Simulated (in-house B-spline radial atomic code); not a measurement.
Excitations of Pa VI (Pa5+) by several methods

Full response, energies in eV; labels give the largest channel, * marks a mixed state, a dash one above the method's threshold, and an imaginary frequency an unstable closed-shell reference. Computed with an all-electron radial atomic-structure program (B-spline basis): linear response of the closed shell [Xe] 4f14 5d10 6s2 6p6 with each method's own kernel (bare exchange for TDHF, static screening on G0W0 levels for BSE, the adiabatic kernel for functionals); scalar-relativistic (spin-free one-electron X2C), finite nucleus, no spin-orbit coupling, no double excitations, S, P, D and F terms only; shells from n = 4 respond. Only terms of natural parity with L up to 3 were computed.

Spin-orbit coupling is strong here, so these LS terms don't match observed levels.

```tsv
method	6p → 5f 3D	6p → 5f 1D	6p → 6d 3P	α (bohr³)
TDHF	17.592	21.119	25.416	6.02
BSE on G0W0@HF	17.098	20.475	25.898	5.877
LDA VWN5	16.290	19.285	25.768	6.029
PBE	16.017	19.194	25.368	6.08
PBE0	16.442	19.659	25.523	6.047
B3LYP (VWN-RPA)	16.453	19.605	25.498	6.052
CAM-B3LYP	16.548	19.704	25.531	6.041
LC-wPBE	16.303	19.521	25.476	6.045
wB97X	16.256	19.454	25.788	6.075
HSE06	16.403	19.625	25.466	6.064
BHandHLYP	16.917	20.147	25.569	6.027
BLYP	16.100	19.248	25.296	6.084
PBEsol	16.107	19.249	25.476	6.055
BP86	?	?	?	?
LDA exchange-only	16.217	19.482	25.055	6.097
B97-1	?	?	?	?
RPBE	15.960	19.164	25.304	6.091
OLYP	15.684	18.909	25.249	6.038
```

Problem. What does BP86 give?

Solution. 6p → 5f 3D: 16.087; 6p → 5f 1D: 19.239; 6p → 6d 3P: 25.491; α: 6.063 (eV, bohr³).

Problem. What does B97-1 give?

Solution. 6p → 5f 3D: 16.350; 6p → 5f 1D: 19.515; 6p → 6d 3P: 25.788; α: 6.054 (eV, bohr³).

Time and hardware: 14 timed runs behind this took 6.1 to 11 s of wall time each (median 8.6 s), on one thread of Arm Neoverse N1. The hosts were shared, so the times are rough.
